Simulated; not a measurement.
Li2+, configuration 1s1.

Method: Dirac Kohn-Sham, SOGGA, spin-unpolarised, spherical densities, finite nucleus; Fermi nuclear charge, rms radius 2.444 fm; computed with a radial shooting solver on a logarithmic mesh with Libxc functionals.

Energy parts (hartree):
total: -4.30166
kinetic: 4.28713
electron-nucleus: -8.78382
Hartree: 0.90935
exchange-correlation: -0.71431

Orbitals (lengths in bohr, moments of r in powers of bohr; r(max) is where P^2 peaks):
orbital	occ.	eigenvalue (hartree)	<r^2>	<r>	<r^4>	r(max)	small-component weight
1s1/2	1	-3.59708	0.3598	0.5173	0.3330	0.3383	1.14e-04

The highest occupied level is 1s1/2 at -97.882 eV. For comparison, the ionisation energy in NIST's Atomic Spectra Database is 122.45 eV (theoretical). In exact Kohn-Sham theory the highest level is minus the ionisation energy, but local and semilocal functionals leave it too shallow, through self-interaction and a potential that decays too fast; potentials with the right tail come closer. The electron density at the nucleus is 8.276 e/bohr^3. The density falls to 0.001 e/bohr^3 at r = 1.56 bohr. Summed over all electrons, <r^2> = 0.3598 bohr^2, which gives a Langevin (diamagnetic) susceptibility term of -0.285 x 10^-6 cm^3/mol.

Beside tabulated values, note that spin-unpolarised runs miss the spin-polarisation part of the exchange energy of open shells.

Time and hardware: the calculation behind this took 0.03 s of wall time on one thread (processor not recorded).
